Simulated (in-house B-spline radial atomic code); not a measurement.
Whole-atom quantities along the 27-electron series, configuration [Ar] 3d9. Computed with an all-electron radial atomic-structure program (B-spline basis): non-relativistic Hartree-Fock, average of the configuration, point nuclei.

This level leaves out relativity, spin-orbit splitting included, which matters for heavy ions.

| ion | Z | E/Z² (Eh) | Σ<r²> (bohr²) | n(0)/Z³ (bohr⁻³) | Lamb diamagnetic shielding (ppm) | repulsion over attraction |
| --- | --- | --- | --- | --- | --- | --- |
| W47+ | 74 | -2.4975 | 0.77133 | 0.71302 | 7102.61 | 0.076246 |
| Re48+ | 75 | -2.503 | 0.74656 | 0.71334 | 7207.17 | 0.075312 |
| Os49+ | 76 | ? | ? | ? | ? | ? |
| Ir50+ | 77 | -2.5136 | 0.70048 | 0.71396 | 7416.28 | 0.07351 |
| Pt51+ | 78 | -2.5187 | 0.67903 | 0.71426 | 7520.83 | 0.072639 |
| Au52+ | 79 | ? | ? | ? | ? | ? |
| Hg53+ | 80 | -2.5286 | 0.639 | 0.71485 | 7729.93 | 0.070959 |
| Tl54+ | 81 | -2.5334 | 0.62031 | 0.71513 | 7834.48 | 0.070146 |
| Pb55+ | 82 | -2.538 | 0.60242 | 0.7154 | 7939.03 | 0.069352 |
| Bi56+ | 83 | -2.5426 | 0.58531 | 0.71567 | 8043.58 | 0.068576 |
| Po57+ | 84 | ? | ? | ? | ? | ? |
| At58+ | 85 | -2.5514 | 0.5532 | 0.71619 | 8252.67 | 0.067073 |
| Rn59+ | 86 | -2.5557 | 0.53814 | 0.71644 | 8357.22 | 0.066345 |

(1) Fill in the row of Os49+.

(2) Fill in the row of Au52+.

(3) Fill in the row of Po57+.

(4) With what power of Z does the column «Σ<r²> (bohr²)» change over this range?

Results:

(1) E/Z² (Eh): -2.5084; Σ<r²> (bohr²): 0.72296; n(0)/Z³ (bohr⁻³): 0.71365; Lamb diamagnetic shielding (ppm): 7311.72; repulsion over attraction: 0.0744.

(2) E/Z² (Eh): -2.5237; Σ<r²> (bohr²): 0.65856; n(0)/Z³ (bohr⁻³): 0.71456; Lamb diamagnetic shielding (ppm): 7625.38; repulsion over attraction: 0.071789.

(3) E/Z² (Eh): -2.5471; Σ<r²> (bohr²): 0.56891; n(0)/Z³ (bohr⁻³): 0.71593; Lamb diamagnetic shielding (ppm): 8148.13; repulsion over attraction: 0.067816.

(4) A fit of the logarithm of its size against log Z from Z = 74 to 86 has slope -2.40. Unscreened non-relativistic hydrogenic orbitals would give -2.

Cost: 13 timed runs behind this took 0.03 to 0.18 s of wall time each (median 0.06 s), on one thread (processor not recorded).
